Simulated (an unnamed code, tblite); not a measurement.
Forces on WS2(OMe)2 (C2H6O2S2W) at its PBE-D4/def2-SVP geometry. Charge 0, multiplicity 1.

In the def2 sets W takes a core potential; there is no spin–orbit coupling. The xTB rows come from tblite.

GFN1-xTB (tblite), largest force 1.41 eV/Å:

```xyz
13
positions Å, forces eV/Å
W    -0.552    0.040   -0.077    1.393   -0.097    0.190
S    -1.569    0.948   -1.753   -0.018    0.004   -0.002
S    -2.066   -0.702    1.275   -0.009    0.003   -0.012
O     0.489    1.329    0.791   -0.889   -0.182   -0.267
C     0.413    2.599    1.402    0.226   -0.171   -0.039
H     0.017    3.351    0.686    0.150   -0.208    0.261
H     1.432    2.901    1.721   -0.409   -0.008   -0.074
H    -0.251    2.561    2.293    0.242    0.055   -0.276
O     0.497   -1.389   -0.676   -0.900    0.296    0.044
C     0.410   -2.656   -1.292    0.229    0.145    0.092
H    -0.250   -3.329   -0.703    0.238    0.182   -0.212
H     1.427   -3.096   -1.344   -0.408    0.062   -0.033
H     0.003   -2.557   -2.322    0.155   -0.080    0.328
```

GFN2-xTB (tblite), largest force 1.94 eV/Å:

```
W 1.923 -0.130 0.255
S -0.370 0.257 -0.476
S -0.501 -0.195 0.357
O -0.762 0.115 -0.097
C 0.302 -0.063 0.032
H 0.118 -0.293 0.116
H -0.367 -0.037 -0.080
H 0.185 -0.104 -0.266
O -0.773 -0.019 -0.091
C 0.306 0.026 0.040
H 0.181 0.273 -0.079
H -0.366 0.086 -0.016
H 0.125 0.085 0.305
```

PBE-D4/def2-TZVP (unnamed code), largest force 0.47 eV/Å:

```
W -0.212 0.010 -0.015
S 0.124 -0.084 0.153
S 0.176 0.068 -0.124
O 0.003 -0.270 -0.134
C -0.045 0.425 0.198
H 0.099 -0.229 0.172
H -0.272 -0.115 -0.102
H 0.172 -0.022 -0.252
O 0.002 0.269 0.134
C -0.050 -0.420 -0.207
H 0.169 0.211 -0.139
H -0.270 0.151 0.029
H 0.104 0.006 0.287
```

Wall time with 13 atoms in the input: PBE-D4/def2-TZVP single point in the unnamed code, 7 s on 4 threads, on Intel Xeon Platinum 8259CL. Time covers all that its run computed. The hosts were shared, and the unnamed code was a development build.
